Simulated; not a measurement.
Sg IV, configuration [Rn] 5f11.5 6d3 7s1.5 7p1 (fractional occupations, a model configuration). All-electron calculation, scalar-relativistic Kohn-Sham, BLYP, spin-polarised, spherical densities, point nucleus; open shells are filled with parallel spins first (spin-orbit coupling, left out, can overturn this in heavy ions). Program: a radial shooting solver on a logarithmic mesh with Libxc functionals.

Normalised radial functions P(r) = r R(r), r in bohr:

```
   r/bohr * 7s up, o 7s down (the largest magnitude, 0.783, reaches the edge; | marks zero, & curves that meet)
 0.002299                             | &
 0.003141                             |  &
 0.004291                             |  &
 0.005909                             | &
 0.008073                             |&
  0.01103                             &
  0.01519                            &|
  0.02075                          &  |
  0.02835                         &   |
  0.03904                           & |
  0.05333                             |&
  0.07286                             |    &
   0.1003                             |   &
   0.1371                           & |
   0.1873                      &      |
   0.2579                           & |
   0.3523                             |       &
   0.4813                             |      &
   0.6629                     &       |
   0.9056               &             |
    1.237                             |&
    1.704                             |                    o*
    2.328                             |                          &
     3.18                             |                &
    4.379                             |    *o
    5.982                             |&
    8.173                             &
```

7s up: eigenvalue -36.416 eV, 6 radial nodes at r = 0.0115, 0.0494, 0.128, 0.277, 0.567, 1.23 bohr, <r> = 2.34 bohr, 90 % of the charge inside 3.29 bohr. 7s down: eigenvalue -34.222 eV, 6 radial nodes at r = 0.0115, 0.0494, 0.128, 0.277, 0.566, 1.23 bohr, <r> = 2.38 bohr, 90 % of the charge inside 3.36 bohr.

Run time: the calculation behind this took 0.56 s of wall time on one thread (processor not recorded).
